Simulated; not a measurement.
Consider the ligand exchange at a B–C bond: `OBCS[SiH3]` + `OCS` → `OBSCO` + `CS[SiH3]`.

Isolated molecules relaxed with PBE0-D4/def2-TZVP; ΔE leaves out vibrations. CBS: MP2 limit from def2 TZ/QZ plus the TZ coupled-cluster correction, frozen cores. Functionals use def2-TZVPP. B3LYP here is the variant with VWN-RPA as its local correlation; programs differ in this. One conformer a species, not always the lowest.

| level | ΔE (kcal/mol) |
| --- | --- |
| r2SCAN-D4 | -20.8 |
| B3LYP-D4 | -19.6 |
| r2SCAN | -20.8 |
| MP2/def2-TZVPP | -19.5 |

Task: What does CCSD(T)/CBS give? (An estimate is asked.)

Result: The calculation gave: -18.7 kcal/mol. The listed levels differ from it by -2.1, -0.9, -2.1, -0.8 kcal/mol.

Largest T1 diagnostic among the species: 0.013.

In def2-TZVPP, CCSD(T) changes the Hartree–Fock value by −0.9 kcal/mol (the triples alone add −0.6 kcal/mol) and MP2 changes it by −1.7 kcal/mol.

CCSD(T)/CBS has its own doubt, a few kJ/mol and more with outer-core shells, so smaller differences from it don't rank the levels.

Wall-clock times of runs on species here (7 to 12 atoms): PBE0-D4/def2-TZVPP single point (4 runs), 1.2 to 4.9 s each; CCSD(T)/def2-TZVPP single point (4 runs), 12 s to 2.9 min each. They ran on 2 to 4 threads of various Arm Neoverse and Intel Xeon processors. The hosts were shared, so the times are rough. The program was a development build.
